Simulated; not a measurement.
Harmonic frequencies (cm⁻¹) at PBE0-D4/def2-TZVP from the program: 44, 145, 189, 246, 257, 273, 381, 436, 461, 652, 713, 818, 898, 918, 950, 993, 1039, 1110, 1118, 1180, 1276, 1285, 1414, 1427, 1454, 1471, 1485, 1488, 1502, 2184, 2212, 2234, 2944, 2963, 3086, 3090, 3139, 3145, 3624.

Each molecule was computed in one conformer, which needn't be the lowest.

(1) Which molecule is it?
A. `CC1CCC(=O)O1`
B. `CN(C)N[SiH3]`
C. `C[Si](C)(N)N`
D. `O=C1CCCCO1`

## Answers

(1) B.

Wall times of runs on species here: PBE0-D4/def2-TZVP vibrational analysis (4 runs), 2.1 to 3.6 min each. They ran on 2 to 8 threads of various AMD EPYC, Arm Neoverse and Intel Xeon processors, plus one NVIDIA H100 GPU for one of the runs. Shared hosts and GPUs; development build.
